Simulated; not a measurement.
Results of a calculation; reference values are marked as such.
All-electron atom: the fermium ion Fm11+ in [Hg] 5f7 6p2 (the NIST ground configuration). Code: a radial shooting solver on a logarithmic mesh with Libxc functionals. Model: Dirac Kohn-Sham, relativistic LDA (MacDonald-Vosko exchange, VWN5 correlation), spin-unpolarised, spherical densities, finite nucleus; open shells fill j = l - 1/2 first; Fermi nuclear charge, rms radius 5.89 fm (estimated from 0.836 A^(1/3) + 0.57 fm).

Normalised radial functions P(r) = r R(r) (large component), r in bohr:

```
   r/bohr * 5d3/2, o 6p1/2, + 6p3/2 (the largest magnitude, 1.39, reaches the edge; | marks zero, & curves that meet)
 0.001179                             &
 0.001362                             &o
 0.001572                             &o
 0.001816                             &o
 0.002097                             &o
 0.002422                             &o
 0.002797                             &o
  0.00323                             &o
 0.003731                             &o
 0.004309                             *+o
 0.004936                             *+o
 0.005701                             *+o
 0.006584                             *+o
 0.007604                             *+ o
 0.008781                             * +o
  0.01014                             * +o
  0.01171                             |*+ o
  0.01353                             |* +o
  0.01562                             |* +o
  0.01804                             | * &
  0.02083                             | * +o
  0.02387                             |  *&
  0.02757                             |   &
  0.03184                             |  o+*
  0.03677                             | o + *
  0.04246                             |o +   *
  0.04904                            o| +      *
  0.05664                          o  +         *
  0.06541                        o  + |          *
  0.07554                       o +   |          *
  0.08724                       o+    |         *
  0.09995                       &     |        *
   0.1154                        + o  |    *
   0.1333                         +   o*
    0.154                        *    +  o
   0.1778                   *         |  +   o
   0.2053               *             |     +  o
   0.2371             *               |       &
   0.2739               *             |    o +
   0.3163                     *      o|   +
   0.3653                      o     +*
   0.4218                  o   +      |        *
   0.4833                 o+          |                 *
   0.5582                 + o         |                       *
   0.6446                    +     o  |                          *
   0.7444                           + |    o                    *
   0.8597                             |     +       o       *
   0.9929                             |             + *   o
    1.147                             |          *       +  o
    1.324                             |     *             o+
    1.529                             |  *            o  +
    1.766                             |*         o  +
    2.024                             |*    o  +
    2.337                             *  o +
    2.699                             *o+
    3.117                             &+
      3.6                             &
    4.157                             &
```

5d3/2: eigenvalue -326.88 eV, 2 radial nodes at r = 0.136, 0.367 bohr, <r> = 0.714 bohr, 90 % of the charge inside 1.03 bohr. 6p1/2: eigenvalue -197.64 eV, 4 radial nodes at r = 0.0453, 0.135, 0.311, 0.681 bohr, <r> = 1.21 bohr, 90 % of the charge inside 1.70 bohr. 6p3/2 (empty): eigenvalue -174.23 eV, 4 radial nodes at r = 0.0563, 0.157, 0.354, 0.771 bohr, <r> = 1.36 bohr, 90 % of the charge inside 1.89 bohr.

Time and hardware: the calculation behind this took 0.16 s on one thread (processor not recorded).
